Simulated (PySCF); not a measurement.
These 2 structures share the formula CH5NOSi. Method: PBE0-D3(BJ)/def2-SVP geometry optimisation, gas phase in PySCF 2.14.0. Energies are electronic, without zero-point or thermal terms, for one conformer each. No frequencies were run at this level. Point groups hold within 0.08 Å.

Question: Order them by energy at this level, lowest first, and give relative energies in kJ/mol.
A. `[CH2:1]=[N:2][SiH2:3][OH:4]` with C1–N2–Si3–O4 124°, N2–Si3–O4–H 53°
B. `NC(=O)[SiH3]`

Answer: A (0.0), B (46.0).

As drawn, the lower has a C=N bond, an O–H bond and an Si–O bond, which the higher lacks; the higher has a C=O bond, an N–H bond and a C(=O)–N unit, which the lower lacks.

| SMILES | E (Eh) | E rel (kJ/mol) | dipole (D) | point group | A, B, C (MHz) |
| --- | --- | --- | --- | --- | --- |
| C=N[SiH2]O | -460.07278 | 0.0 | 1.13 | C1 | 17274, 3481, 3192 |
| NC(=O)[SiH3] | -460.05527 | 46.0 | 3.50 | – | 10210, 4328, 3154 |

Question: How do the relative energies change in single points at KT2/pcSseg-2 (no added dispersion term) on the same geometries?

Answer: 
| SMILES | PBE0-D3(BJ)/def2-SVP (kJ/mol) | KT2/pcSseg-2 (kJ/mol) | shift |
| --- | --- | --- | --- |
| C=N[SiH2]O | 0.0 | 0.0 | 0.0 |
| NC(=O)[SiH3] | 46.0 | 76.8 | +30.8 |

Each column counts from its own lowest isomer. The order is unchanged; the largest shift is 30.8 kJ/mol.

Wall-clock times with 9 atoms in the input: KT2/pcSseg-2 NMR shielding (2 runs), 20 to 25 s each; PBE0-D3(BJ)/def2-SVP geometry optimisation (2 runs), 35 s each. They ran on one thread of Arm Neoverse V1 or Arm Neoverse V2 (where recorded). This isn't a like-for-like benchmark. Some hosts were shared with other jobs, which can slow a run.
